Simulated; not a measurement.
Species: Si₂F₆, net charge 0, singlet state. SMILES: F[Si](F)(F)[Si](F)(F)F

Atoms: F1, Si2, F3, F4, Si5, F6, F7, F8. Bonds: F1-Si2, Si2-F3, Si2-F4, Si2-Si5, Si5-F6, Si5-F7, Si5-F8.

Optimised bond lengths (Å) and angles (degrees) at several levels: HF/def2-TZVP with the program; r2SCAN/def2-TZVP with the program; B3LYP-D3(BJ)/def2-TZVP with the program.

```json
[
 {"coordinate": "F1-Si2", "HF/def2-TZVP": "1.552", "r2SCAN/def2-TZVP": "1.577", "B3LYP-D3(BJ)/def2-TZVP": "1.580"},
 {"coordinate": "Si2-F3", "HF/def2-TZVP": "1.552", "r2SCAN/def2-TZVP": "1.577", "B3LYP-D3(BJ)/def2-TZVP": "1.580"},
 {"coordinate": "Si2-Si5", "HF/def2-TZVP": "2.344", "r2SCAN/def2-TZVP": "2.329", "B3LYP-D3(BJ)/def2-TZVP": "2.331"},
 {"coordinate": "F1-Si2-F3", "HF/def2-TZVP": "108.0", "r2SCAN/def2-TZVP": "108.2", "B3LYP-D3(BJ)/def2-TZVP": "108.3"},
 {"coordinate": "F1-Si2-Si5", "HF/def2-TZVP": "110.9", "r2SCAN/def2-TZVP": "110.7", "B3LYP-D3(BJ)/def2-TZVP": "110.6"}
]
```
